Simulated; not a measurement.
Results of a calculation; reference values are marked as such.
All-electron atom: Rf13+ in [Rn] 5f5.

Code: a radial shooting solver on a logarithmic mesh with Libxc functionals. Model: non-relativistic Kohn-Sham, PBE, spin-polarised, spherical densities, point nucleus; open shells are filled with parallel spins first (spin-orbit coupling, left out, can overturn this in heavy ions); relativity is left out, which matters for an element this heavy.

Energy parts (eV):
| part | energy |
|---|---|
| total | -932902.76 |
| kinetic | 932751.81 |
| electron-nucleus | -2188780.44 |
| Hartree | 337301.67 |
| exchange-correlation | -14175.80 |

Orbitals (lengths in bohr, moments of r in powers of bohr; <r^-3> diverges for s and p1/2):
orbital  occ.  eigenvalue (eV)       <r^4>  <r^-3>
1s up       1        -129863.2   1.998e-07       -
1s down     1        -129863.2   1.998e-07       -
2s up       1        -23320.12  0.00003066       -
2s down     1        -23319.96  0.00003065       -
2p up       3        -22663.15  0.00001887   41260
2p down     3        -22663.06  0.00001886   41260
3s up       1        -6325.422   0.0009476       -
3s down     1        -6323.694   0.0009476       -
3p up       3        -5995.550   0.0008116    9594
3p down     3        -5993.952   0.0008115    9596
3d up       5        -5379.022   0.0005045    1769
3d down     5        -5377.828   0.0005044    1770
4s up       1        -1899.727     0.01667       -
4s down     1        -1899.057     0.01664       -
4p up       3        -1740.767     0.01668    2639
4p down     3        -1740.060     0.01665    2640
4d up       5        -1442.766     0.01620   455.2
4d down     5        -1441.937     0.01616   455.2
4f up       7        -1025.604     0.01385   125.6
4f down     7        -1024.304     0.01381   125.6
5s up       1        -628.6221      0.2368       -
5s down     1        -623.7351      0.2364       -
5p up       3        -560.7492      0.2670   735.6
5p down     3        -555.8136      0.2669   738.0
5d up       5        -438.0997      0.3503   114.2
5d down     5        -433.1250      0.3518   114.4
5f up       5        -282.7871      0.6250   24.57
5f down     0        -277.9992      0.6398   24.48
6s up       1        -258.9555       2.992       -
6s down     1        -256.9110       3.060       -
6p up       3        -232.7187       3.670   205.2
6p down     3        -230.9782       3.755   200.5

The highest occupied level is 6p down at -230.98 eV. The configuration is held as typed, so some empty levels lie below it. The spin density at the nucleus is -0.670 e/bohr^3 (1s 0.005, 2s -0.835, 3s -1.378, 4s -0.827, 5s -2.749, 6s 5.114). Spin moment in Bohr magnetons: 5. The electron density at the nucleus is 8.155e+05 e/bohr^3. Summed over all electrons, <r^2> = 28.13 bohr^2, which gives a Langevin (diamagnetic) susceptibility term of -22.3 x 10^-6 cm^3/mol. The density falls to 0.001 e/bohr^3 at r = 2.48 bohr. Virial ratio -V/T = 2.00016.

Time and hardware: the run behind this took 0.23 s of wall time on one thread (processor not recorded).
